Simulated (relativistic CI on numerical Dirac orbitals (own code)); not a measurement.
Inner-shell lines of Mc94+

Calculated at this level of theory: Dirac-Coulomb-Breit CI, separate exchange-only KLI orbitals for each configuration, a model potential for QED, unscaled Slater integrals (own radial code, finite nucleus).

Configurations in the expansion (outside the closed core 2s2 2p6 3s2 3p6): 1s2.3d3, 1s.3d3.4p. Levels of other configurations are missing.

The table holds the strongest lines. The upper levels have an inner-shell vacancy. Auger decay, open to those above the ionisation limit, is not computed, and radiative decays to configurations outside the model are missing too. Absolute energies can be off by a few tenths of a per cent, so close lines can change order. LS names give the leading component, which can be well under half, for lower levels too. Brackets number the levels in order of energy.

| λ (Å) | Upper | Lower | A (s⁻¹) | gA (s⁻¹) |
| --- | --- | --- | --- | --- |
| 0.0606289 | 1s.3d3.4p 2I°_13/2 [52] | 1s2.3d3 2H_11/2 [10] | 3.83e+15 | 5.36e+16 |
| 0.0602408 | 1s.3d3.4p 2D°_5/2 [140] | 1s2.3d3 2D_5/2 [7] | 9.08e+15 | 5.45e+16 |
| 0.0602397 | 1s.3d3.4p 2F°_7/2 [141] | 1s2.3d3 2D_5/2 [7] | 9.40e+15 | 7.52e+16 |
| 0.0602395 | 1s.3d3.4p 2G°_7/2 [131] | 1s2.3d3 2G_7/2 [5] | 6.80e+15 | 5.44e+16 |
| 0.0602391 | 1s.3d3.4p 2H°_9/2 [132] | 1s2.3d3 2G_7/2 [5] | 8.58e+15 | 8.58e+16 |
| 0.060239 | 1s.3d3.4p 2H°_9/2 [128] | 1s2.3d3 2H_9/2 [4] | 6.01e+15 | 6.01e+16 |
| 0.0602385 | 1s.3d3.4p 2I°_11/2 [129] | 1s2.3d3 2H_9/2 [4] | 8.42e+15 | 1.01e+17 |
| 0.0602354 | 1s.3d3.4p 2G°_9/2 [170] | 1s2.3d3 2H_11/2 [10] | 5.27e+15 | 5.27e+16 |
| 0.0602346 | 1s.3d3.4p 4D°_7/2 [177] | 1s2.3d3 4P_5/2 [13] | 9.49e+15 | 7.59e+16 |
| 0.0602344 | 1s.3d3.4p 4G°_9/2 [152] | 1s2.3d3 4F_7/2 [8] | 7.05e+15 | 7.05e+16 |
| 0.0602341 | 1s.3d3.4p 4G°_11/2 [158] | 1s2.3d3 4F_9/2 [9] | 4.43e+15 | 5.32e+16 |
| 0.0602337 | 1s.3d3.4p 2H°_11/2 [175] | 1s2.3d3 2H_11/2 [10] | 5.59e+15 | 6.70e+16 |
| 0.0602335 | 1s.3d3.4p 2G°_9/2 [161] | 1s2.3d3 4F_9/2 [9] | 5.57e+15 | 5.57e+16 |
| 0.0602329 | 1s.3d3.4p 2G°_9/2 [196] | 1s2.3d3 2F_7/2 [14] | 8.69e+15 | 8.69e+16 |
| 0.0602323 | 1s.3d3.4p 2I°_13/2 [183] | 1s2.3d3 2H_11/2 [10] | 8.68e+15 | 1.21e+17 |
| 0.0602319 | 1s.3d3.4p 2F°_5/2 [209] | 1s2.3d3 2D_3/2 [16] | 8.73e+15 | 5.24e+16 |
| 0.0602281 | 1s.3d3.4p 4G°_11/2 [214] | 1s2.3d3 4F_9/2 [17] | 9.41e+15 | 1.13e+17 |
| 0.060228 | 1s.3d3.4p 2D°_5/2 [222] | 1s2.3d3 2P_3/2 [18] | 9.03e+15 | 5.42e+16 |
| 0.0602279 | 1s.3d3.4p 2F°_7/2 [229] | 1s2.3d3 2D_5/2 [19] | 1.01e+16 | 8.05e+16 |
| 0.0602278 | 1s.3d3.4p 2G°_9/2 [215] | 1s2.3d3 4F_9/2 [17] | 9.65e+15 | 9.65e+16 |

Cost: the calculation behind this took 0.19 s of wall time on one thread (processor not recorded).
